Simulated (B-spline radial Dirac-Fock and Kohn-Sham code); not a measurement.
Model: Dirac-Fock densities. Program: an atomic code on a B-spline grid.

Question: This computed X-ray form factor belongs to an atom or ion in its tabulated ground configuration. Which?

```csv
sin θ/λ (Å⁻¹),f₀
0.4,3.900
0.5,3.845
0.6,3.780
1.2,3.238
1.6,2.819
2.5,2.040
3,1.765
4,1.459
6,1.130
```

Answer: As²⁹⁺, with 4 electrons in [He] 2s2. f₀ tends to the number of electrons as s goes to zero, which the first rows give only roughly, and the rate of fall reflects the nuclear charge, 33.

Question: This computed X-ray form factor belongs to an atom or ion in its tabulated ground configuration. Which?

| sin θ/λ (Å⁻¹) | f₀ |
| --- | --- |
| 0.07 | 13.996 |
| 0.2 | 13.965 |
| 0.3 | 13.922 |
| 0.46 | 13.817 |
| 0.57 | 13.721 |
| 0.7 | 13.583 |
| 1.08 | 13.046 |
| 1.65 | 11.963 |
| 5.93 | 5.355 |

Answer: Pa⁷⁷⁺, with 14 electrons in [Ne] 3s2 3p2. f₀ tends to the number of electrons as s goes to zero, which the first rows give only roughly, and the rate of fall reflects the nuclear charge, 91.

Question: This computed X-ray form factor belongs to an atom or ion in its tabulated ground configuration. Which?

```csv
sin θ/λ (Å⁻¹),f₀
0.15,11.957
0.3,11.832
0.45,11.629
0.6,11.359
0.9,10.661
1.1,10.122
2,7.684
2.5,6.574
5,2.878
```

Answer: Cs⁴³⁺, with 12 electrons in [Ne] 3s2. f₀ tends to the number of electrons as s goes to zero, which the first rows give only roughly, and the rate of fall reflects the nuclear charge, 55.

Question: This computed X-ray form factor belongs to an atom or ion in its tabulated ground configuration. Which?

| sin θ/λ (Å⁻¹) | f₀ |
| --- | --- |
| 0.1 | 23.222 |
| 0.2 | 21.147 |
| 0.4 | 15.521 |
| 0.5 | 12.994 |
| 0.9 | 7.536 |
| 1.1 | 6.501 |
| 1.2 | 6.123 |
| 2.5 | 2.550 |
| 3 | 1.881 |

Answer: Ni⁴⁺, with 24 electrons in [Ar] 3d6. f₀ tends to the number of electrons as s goes to zero, which the first rows give only roughly, and the rate of fall reflects the nuclear charge, 28.
